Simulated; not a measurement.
Input (CCSD(T)/cc-pVTZ):

Input:
```yaml
crystal:
  periodic: [false, false, false]
  atoms:
    - {symbol: As, position_ang: [0.00000000, -0.00000000, -0.00000000]}
    - {symbol: H, position_ang: [-0.86089794, -1.11813083, -0.48230707]}
    - {symbol: H, position_ang: [-0.54108335, 1.29598678, -0.50162634]}
    - {symbol: H, position_ang: [1.38969123, -0.18816144, -0.50728243]}
    - {symbol: H, position_ang: [0.01229005, 0.01030549, 1.49121583]}
basis:
  gaussian:
    orbitals: cc-pVTZ
total_charge: 1
magnetization: {spin_polarized: false}
correlation: {method: ccsd_t, electrons: outside_noble_gas}
```

Output:

```
Functional definition: HF
integrals: 0.10 GiB planned
575 factors; integrals over basis functions are off by at most 6.4e-4 eV
mean field: 0.22 GiB planned
mean field evaluation 1: about -60851.5627 eV, gradient 1.2e1 eV
mean field evaluation 2: about -60851.5720 eV, gradient 1.2e1 eV
mean field evaluation 4: about -60852.2677 eV, gradient 1.8e0 eV
mean field evaluation 8: about -60852.2795 eV, gradient 1.7e-4 eV
mean field evaluation 16: about -60852.2791 eV, gradient 2.6e-1 eV
mean field -60852.27946724 eV, -2236.2800232645 hartree, gradient 1.6e-6 eV, S^2 0.000000; 0 other end points of the search recorded, 0 dependent functions left out
14 core orbitals not correlated
reference -60852.27946724 eV, -2236.2800232645 hartree; 4, 4 occupied and 81, 81 virtual orbitals, 575 factors
second order -4.06091566 eV of doubles, -0.00000000 eV of singles
coupled cluster: 0.20 GiB planned
cycle   1  -4.62190744 eV  change   -5.6e-1 eV  update   5.2e-2
cycle   2  -4.82911686 eV  change   -2.1e-1 eV  update   1.8e-2
cycle   3  -4.83464490 eV  change   -5.5e-3 eV  update   3.6e-3
cycle   4  -4.83361400 eV  change    1.0e-3 eV  update   1.0e-3
cycle   5  -4.83336846 eV  change    2.5e-4 eV  update   2.7e-4
cycle   6  -4.83334996 eV  change    1.8e-5 eV  update   5.8e-5
cycle   7  -4.83335212 eV  change   -2.2e-6 eV  update   1.3e-5
cycle   8  -4.83335344 eV  change   -1.3e-6 eV  update   3.2e-6
perturbative correction -0.11834554 eV, -0.0043491183 hartree
Total energy: -60857.23116621 eV, -2236.4619948454 hartree
```
